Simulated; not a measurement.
Problem. Th81+, 9 electrons, occupied as [He] 2s2 2p5. Method: Dirac Kohn-Sham, PBE, spin-unpolarised, spherical densities, finite nucleus; open shells fill j = l - 1/2 first; Fermi nuclear charge, rms radius 5.7848 fm; computed with a radial shooting solver on a logarithmic mesh with Libxc functionals. Some entries of the table are withheld. Estimate them.

orbital,occ.,eigenvalue (Ry),r(max) (bohr),<r> (bohr)
1s1/2,2,(1),0.008447,0.01409
2s1/2,2,(2),(3),0.05742
2p1/2,2,(4),0.03554,(5)
2p3/2,3,(6),0.04398,(7)

Solution. 
(1) 1s1/2 eigenvalue (Ry): -8708.921
(2) 2s1/2 eigenvalue (Ry): -2092.136
(3) 2s1/2 r(max) (bohr): 0.04970
(4) 2p1/2 eigenvalue (Ry): -2051.969
(5) 2p1/2 <r> (bohr): 0.04648
(6) 2p3/2 eigenvalue (Ry): -1788.307
(7) 2p3/2 <r> (bohr): 0.05597

The run behind this took 0.03 s on one thread (processor not recorded).
